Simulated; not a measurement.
All-electron atom: the seaborgium ion Sg+ in [Rn] 5f14 6d3 7s2. Method: scalar-relativistic Kohn-Sham, PBE, spin-polarised, spherical densities, finite nucleus; open shells are filled with parallel spins first (spin-orbit coupling, left out, can overturn this in heavy ions); Fermi nuclear charge, rms radius 5.97 fm (estimated from 0.836 A^(1/3) + 0.57 fm); computed with a radial shooting solver on a logarithmic mesh with Libxc functionals.

Local quantities along the radius. ELF = 1/(1 + alpha^2) is the electron localisation function; alpha = (tau - tau_W)/tau_unif compares the Pauli kinetic energy density with that of the uniform gas (summed over spins); s = |grad rho|/(2 (3 pi^2)^(1/3) rho^(4/3)) is the reduced gradient. tau is taken from the large components.

| r (bohr) | ELF | alpha | s |
|---|---|---|---|
| 0.0006515 | 1.000 | 0.01425 | 1.168 |
| 0.0007707 | 1.000 | 0.01574 | 1.076 |
| 0.0009044 | 1.000 | 0.01748 | 0.9999 |
| 0.001061 | 1.000 | 0.01959 | 0.9336 |
| 0.001245 | 1.000 | 0.02222 | 0.8769 |
| 0.001473 | 0.999 | 0.02571 | 0.8270 |
| 0.001729 | 0.999 | 0.03000 | 0.7883 |
| 0.002029 | 0.999 | 0.03561 | 0.7578 |
| 0.002381 | 0.998 | 0.04309 | 0.7351 |
| 0.002794 | 0.997 | 0.05331 | 0.7201 |
| 0.003305 | 0.995 | 0.06849 | 0.7125 |
| 0.003879 | 0.992 | 0.08951 | 0.7129 |
| 0.004552 | 0.986 | 0.1207 | 0.7205 |
| 0.005341 | 0.972 | 0.1682 | 0.7344 |
| 0.006319 | 0.942 | 0.2470 | 0.7536 |
| 0.007415 | 0.881 | 0.3667 | 0.7715 |
| 0.008701 | 0.766 | 0.5522 | 0.7793 |
| 0.01021 | 0.599 | 0.8185 | 0.7609 |
| 0.01198 | 0.437 | 1.135 | 0.6966 |
| 0.01418 | 0.344 | 1.381 | 0.5727 |
| 0.01663 | 0.348 | 1.370 | 0.4322 |
| 0.01952 | 0.437 | 1.136 | 0.3256 |
| 0.02291 | 0.577 | 0.8567 | 0.2844 |
| 0.0271 | 0.700 | 0.6540 | 0.3032 |
| 0.0318 | 0.751 | 0.5763 | 0.3569 |
| 0.03732 | 0.725 | 0.6165 | 0.4232 |
| 0.04379 | 0.608 | 0.8031 | 0.4734 |
| 0.05139 | 0.437 | 1.135 | 0.4579 |
| 0.06079 | 0.348 | 1.368 | 0.3378 |
| 0.07134 | 0.423 | 1.168 | 0.2175 |
| 0.08372 | 0.590 | 0.8341 | 0.2017 |
| 0.09825 | 0.692 | 0.6667 | 0.2738 |
| 0.1162 | 0.653 | 0.7284 | 0.3797 |
| 0.1364 | 0.469 | 1.064 | 0.4273 |
| 0.16 | 0.331 | 1.421 | 0.3172 |
| 0.1878 | 0.427 | 1.159 | 0.1709 |
| 0.2204 | 0.631 | 0.7653 | 0.1886 |
| 0.2607 | 0.708 | 0.6422 | 0.3198 |
| 0.306 | 0.609 | 0.8005 | 0.4707 |
| 0.3591 | 0.372 | 1.299 | 0.5254 |
| 0.4214 | 0.301 | 1.524 | 0.3394 |
| 0.4984 | 0.510 | 0.9810 | 0.2126 |
| 0.5849 | 0.641 | 0.7489 | 0.2808 |
| 0.6864 | 0.607 | 0.8045 | 0.3859 |
| 0.8055 | 0.516 | 0.9687 | 0.4602 |
| 0.9453 | 0.466 | 1.071 | 0.4952 |
| 1.118 | 0.483 | 1.036 | 0.5381 |
| 1.312 | 0.500 | 0.9990 | 0.6234 |
| 1.54 | 0.463 | 1.078 | 0.7370 |
| 1.807 | 0.386 | 1.261 | 0.8289 |
| 2.138 | 0.344 | 1.381 | 0.8749 |
| 2.509 | 0.378 | 1.283 | 0.9454 |
| 2.944 | 0.438 | 1.134 | 1.154 |
| 3.455 | 0.439 | 1.131 | 1.578 |
| 4.054 | 0.341 | 1.389 | 2.324 |
| 4.796 | 0.172 | 2.194 | 3.757 |
| 5.628 | 0.052 | 4.291 | 6.505 |
| 6.604 | 0.009 | 10.75 | 12.48 |
| 7.75 | 0.001 | 35.35 | 26.84 |
| 9.168 | 0.000 | 170.3 | 68.99 |

On this mesh the ELF has minima near r = 0.014, 0.061, 0.16, 0.42, 2.1 bohr, which separate the shells, and maxima near 0.032 (0.75), 0.098 (0.69), 0.26 (0.71), 0.58 (0.64), 1.3 (0.50), 3.5 (0.44).

Time and hardware: the calculation behind this needed 0.51 s of wall time on one thread (processor not recorded).
